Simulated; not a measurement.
Results of a calculation; reference values are marked as such.
Ce4+, 54 electrons, occupied as [Kr] 4d8 5s2 5p6 4f2 (not the ground configuration). Level of theory: scalar-relativistic Kohn-Sham, LDA (Slater exchange, VWN5 correlation), spin-polarised, spherical densities, point nucleus; open shells are filled with parallel spins first (spin-orbit coupling, left out, can overturn this in heavy ions) (a radial shooting solver on a logarithmic mesh with Libxc functionals).

Normalised radial functions P(r) = r R(r), r in bohr:

```
   r/bohr * 5s up (the largest magnitude, 0.991, reaches the edge; | marks zero)
 0.002036                             | *
 0.002694                             | *
 0.003594                             |  *
 0.004755                             |  *
 0.006342                             |   *
 0.008391                             |   *
  0.01119                             |   *
  0.01481                             |   *
  0.01975                             |  *
  0.02613                             |*
  0.03485                            *|
  0.04611                        *    |
  0.06151                      *      |
  0.08138                       *     |
   0.1085                           * |
   0.1436                             |    *
   0.1915                             |         *
   0.2534                             |       *
    0.338                          *  |
   0.4508               *             |
   0.5965                 *           |
   0.7956                             |    *
    1.053                             |                     *
    1.404                             |                          *
    1.858                             |                  *
    2.478                             |       *
    3.278                             | *
    4.373                             *
    5.786                             *
```

5s up: eigenvalue -80.871 eV, 4 radial nodes at r = 0.0303, 0.120, 0.315, 0.745 bohr, <r> = 1.44 bohr, 90 % of the charge inside 2.05 bohr.

Timing: the calculation behind this took 0.37 s (wall time) on one thread (processor not recorded).
